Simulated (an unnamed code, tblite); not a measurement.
Cost and result up the ladder for In6Sb5H18⁻, a cluster cut from wurtzite InSb (hydrogen-capped) (29 atoms). The state is a singlet with charge -1. Geometry: PBE-D4/def2-SVP.

Cartesian coordinates in Å:
```
In -2.380 -0.282 2.682
Sb 0.447 -0.900 2.471
Sb -1.692 -2.652 -1.041
In 0.756 -2.875 0.475
In 2.657 0.966 2.229
Sb 2.525 -1.605 -1.423
Sb -2.550 1.324 0.301
In -3.024 -0.218 -2.054
In -0.905 3.681 0.052
Sb 1.660 2.366 -0.079
In 2.378 1.123 -2.545
H -3.221 -1.802 2.414
H -2.628 0.707 4.107
H 0.814 -1.879 3.849
H -2.812 -3.556 -0.096
H -1.568 -3.856 -2.277
H 1.198 -4.541 0.786
H 2.654 2.016 3.631
H 4.047 -0.003 1.762
H 4.078 -1.841 -0.719
H 2.768 -2.782 -2.669
H -4.129 1.998 0.501
H -4.701 -0.699 -2.217
H -1.994 0.203 -3.401
H -0.985 4.551 1.572
H -1.229 4.423 -1.503
H 2.756 3.701 -0.120
H 1.054 0.962 -3.673
H 4.029 1.470 -3.019
```

The unnamed code on 2 threads of AMD EPYC 7R13 on a shared host and a share (18 GiB) of an NVIDIA H100 80GB HBM3. Times are rough, summed over both states, and most runs start from the orbitals of an earlier one. PBE0-D4/def2-TZVP serves as the yardstick here, not as an exact answer. The other state is a doublet.

In the def2 sets In, Sb take a core potential; there is no spin–orbit coupling. The xTB rows come from tblite. Single mean-field runs in def2-TZVP are fitted with def2-universal-jkfit. HOMO above LUMO, or a gap near zero within one spin, warns that the state may not be the lowest or that an electron is smeared out.

Raw xTB energies of ions are shifted by several eV.

| level | functions | wall time |
| --- | --- | --- |
| GFN1-xTB | 135 | – |
| GFN2-xTB | 117 | – |
| PBE-D4/def2-TZVP (with forces) | 658 | 31 s |
| revPBE-D4/def2-TZVP | 658 | 32 s |
| PBE0-D4/def2-TZVP | 658 | 37 s |

**Question.** Estimate what each level gives for the vertical IE (eV).

**Answer.** 
```
                         level  vertical IE (eV)  difference from PBE0-D4/def2-TZVP (eV)                                  remarks
                      GFN1-xTB              8.19                                    3.24                                        –
                      GFN2-xTB              8.94                                    3.99                                        –
PBE-D4/def2-TZVP (with forces)              4.60                                   -0.35  gap within one spin near zero (doublet)
           revPBE-D4/def2-TZVP              4.61                                   -0.34  gap within one spin near zero (doublet)
             PBE0-D4/def2-TZVP              4.95                                    0.00                                        –
```
